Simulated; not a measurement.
Se4+, 30 electrons, occupied as [Ar] 3d10 4s2.

All-electron calculation, non-relativistic Kohn-Sham, PBE, spin-polarised, spherical densities, point nucleus. Program: a radial shooting solver on a logarithmic mesh with Libxc functionals.

Energy parts (hartree):
| part | energy |
|---|---|
| total | -2397.32836 |
| kinetic | 2395.97773 |
| electron-nucleus | -5676.94794 |
| Hartree | 968.95884 |
| exchange-correlation | -85.31699 |

Orbitals (lengths in bohr, moments of r in powers of bohr; <r^-3> diverges for s and p1/2):
orbital  occ.  eigenvalue (hartree)  <r^-3>
1s          2             -453.9976       -
2s          2             -59.29957       -
2p          6             -53.44623    1150
3s          2              -9.45909       -
3p          6              -7.44438   161.9
3d         10              -3.87637   20.19
4s          2              -2.23387       -

The highest occupied level is 4s at -60.787 eV. Summed over all electrons, <r^2> = 14.23 bohr^2, which gives a Langevin (diamagnetic) susceptibility term of -11.3 x 10^-6 cm^3/mol. The density falls to 0.001 e/bohr^3 at r = 2.96 bohr. Virial ratio -V/T = 2.00056.

The run behind this needed 0.19 s on one thread (processor not recorded).
